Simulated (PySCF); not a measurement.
Computed shifts of a molecule C3H5BFNO, PBE0/pcSseg-1 run with PySCF, GIAO, gas phase, equivalent atoms averaged, in ppm (number of nuclei): ¹³C: 183.9 (1), 180.9 (1), 9.5 (1). ¹⁹F: -23.4 (1). ¹⁵N: 493.7 (1). ¹H: 9.84 (1), 8.52 (1), 1.28 (3). References: ¹³C against TMS (σ = 186.3 ppm); ¹¹B against BF3 (σ = 88.8 ppm); ¹⁹F against CFCl3 (σ = 167.2 ppm); ¹⁵N against NH3 (σ = 267.4 ppm); ¹⁷O against H2O (σ = 334.2 ppm); ¹H against TMS (σ = 31.56 ppm), references at their B3LYP-D3(BJ)/def2-TZVP geometries, non-relativistic. The structure is a stationary point at B3LYP-D3(BJ)/def2-SVP. The values are those of a single conformer.

**Question.** Pick the molecule that these values belong to.
(A) FCB1CN=CO1
(B) COB(F)CC#N
(C) CB(F)/C=N/C=O
(D) CN1C=COB1F

**Answer.** C, CB(F)/C=N/C=O
